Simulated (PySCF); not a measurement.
From one molecule to another.

First species: (CH3)2PPF2, C₂H₆F₂P₂.
SMILES: `CP(C)P(F)F`

Second species: 6-methylbenzo[b]thiophene, C9H8S.
Numbering: `[CH3:1][c:2]1[cH:3][cH:4][c:5]2[cH:6][cH:7][s:8][c:9]2[cH:10]1` (hydrogens: H11, H12, H13 on C1; H14 on C3; H15 on C4; H16 on C6; H17 on C7; H18 on C10)

Structure used (GFN2-xTB), in Å, numbered top down from 1:
```
atom  x, y, z in Å
C1    -2.925   -0.453   -0.315
C2    -1.471   -0.138   -0.141
C3    -1.072    1.113    0.344
C4     0.254    1.426    0.534
C5     1.234    0.477    0.238
C6     2.654    0.569    0.347
C7     3.280   -0.562   -0.036
S8     2.195   -1.811   -0.555
C9     0.826   -0.779   -0.248
C10   -0.511   -1.090   -0.438
H11   -3.072   -1.172   -1.118
H12   -3.325   -0.887    0.602
H13   -3.494    0.447   -0.537
H14   -1.830    1.848    0.572
H15    0.546    2.397    0.906
H16    3.165    1.448    0.699
H17    4.333   -0.765   -0.053
H18   -0.796   -2.061   -0.813
```

Levels: PBE0/pcSseg-1 for dipole moment, HOMO energy, LUMO energy and HOMO–LUMO gap; GFN2-xTB for rotational constant A and rotational constant C. Geometries: GFN2-xTB. Each species is one conformer at its optimised geometry, gas phase, non-relativistic unless stated; the electronic structure was computed with PySCF and density fitting.

The conformers computed, where there is a choice (atom-mapped SMILES and torsion angles):
- `[CH3:1][P:2]([CH3:3])[P:4]([F:5])[F:6]`: C1–P2–P4–F5 83°

```tsv
property	column X	column Y
dipole moment	0.70 D	3.22 D
HOMO energy	-6.27 eV	-6.89 eV
LUMO energy	-0.73 eV	-0.83 eV
HOMO–LUMO gap	5.54 eV	6.06 eV
rotational constant A	2.689 GHz	3.348 GHz
rotational constant C	0.672 GHz	1.359 GHz
```

**Question.** Which column belongs to which species?

**Answer.** Column X is the second species and column Y the first. The first has 12 atoms and 66 electrons, the second 18 and 78.

**Question.** How does each property change from the first species to the second?

**Answer.** dipole moment -2.52 D; HOMO energy +0.62 eV; LUMO energy +0.10 eV; HOMO–LUMO gap -0.52 eV; rotational constant A -0.659 GHz; rotational constant C -0.687 GHz.

On the first: The dipole equals about 10.7 × 10⁻³⁰ C·m (1 D = 3.33564 × 10⁻³⁰ C·m). A dipole of 3.22 D is allowed in Cs, and pure rotational transitions are dipole-allowed.

On the second: The dipole matches unit charges of opposite sign 0.15 Å apart (1 e·Å = 4.8032 D).

Cost: of two timed runs behind this (PBE0/pcSseg-1 NMR shielding; inputs of 12 to 18 atoms), the shorter took 11 s of wall time and the longer 34 s, on one thread (processor not recorded).
